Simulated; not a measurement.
Reactions of C2H4BNO (`BCOC#N`).

Gas-phase electronic energies from the program, PBE0-D4/def2-TZVP geometries. CCSD(T)/CBS is the MP2 limit (def2-TZVPP, def2-QZVPP) plus CCSD(T) − MP2 in def2-TZVPP, frozen cores. This one scheme is used for every species. DFT in def2-TZVPP. For Ga, Ge outer-core shells are correlated without core-valence functions, which leaves a few kJ/mol of doubt a bond. Scalar relativity is left out up to krypton. One conformer a species, not always the lowest. Close contacts that the SMILES don't draw, and that count in the energies: O···B 1.68 Å in `BCO`; O···B 1.67 Å in `BC(O)CC`.

```csv
reaction,B2PLYP (kJ/mol),CCSD(T)/CBS(def2) (kJ/mol)
`BCOC#N` + `[SiH3][GaH2]` → `[BH2][GaH][SiH3]` + `COC#N`,13,8
`BCOC#N` + `OCF` → `BOCF` + `COC#N`,-135,-132
`BCOC#N` + `C1CCCC1` → `N#CC1CCCC1` + `BCO`,-62,-76
`BCOC#N` + `CCCO` → `BC(O)CC` + `COC#N`,-2,-5
`BCOC#N` + `CC1C[SiH2]1` → `C[C@H]1[SiH2][C@@H]1C#N` + `BCO`,-69,-78
`BCOC#N` + `C[NH][GeH3]` → `B[NH][GeH3]` + `CCOC#N`,-203,-203
`BCOC#N` + CH₄ → `CCOC#N` + BH₃,44,40
`BCOC#N` + CH₃OH → `BCOC` + `N#CO`,2,2
`BCOC#N` + `O[SiH3]` → `BCO[SiH3]` + `N#CO`,20,19
`BCOC#N` + `C=C(O)[SiH3]` → `BOC(=C)[SiH3]` + `COC#N`,-141,-140
```

Largest T1 diagnostic: 0.014, for `N#CO`.

Wall-clock times of runs on species here: PBE0-D4/def2-TZVP vibrational analysis (23 runs), 1.7 s to 4.1 min each. They ran on 2 to 4 threads of various AMD EPYC, Arm Neoverse and Intel Xeon processors (where recorded), plus one NVIDIA H100 GPU for one of the runs. Some shared hosts and GPUs; development build.
